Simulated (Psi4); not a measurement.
Here is a job for Psi4.
```
memory 2 GB

molecule {
0 3
B    -0.10450000    0.52980000    0.66980000
F     1.15300000    0.88640000    1.00610000
F    -0.73210000   -0.22820000    1.59350000
F    -0.85430000    1.53830000    0.17730000
N     0.10540000   -0.53430000   -0.67550000
H    -0.51130000   -0.22850000   -1.42320000
H    -0.13300000   -1.47620000   -0.37730000
H     1.07680000   -0.48730000   -0.97070000
}

set {
  basis sto-3g
  reference uhf
}

energy('lccd')
print_variables()
```

Problem. What does this run give for the total energy, MP2 correlation energy?

Solution. 
```json
{
  "total_energy": "-373.7870 Eh",
  "MP2 correlation energy": "-0.1485 Eh"
}
```

These values belong to the state on which the SCF converged, which isn't shown to be the lowest.
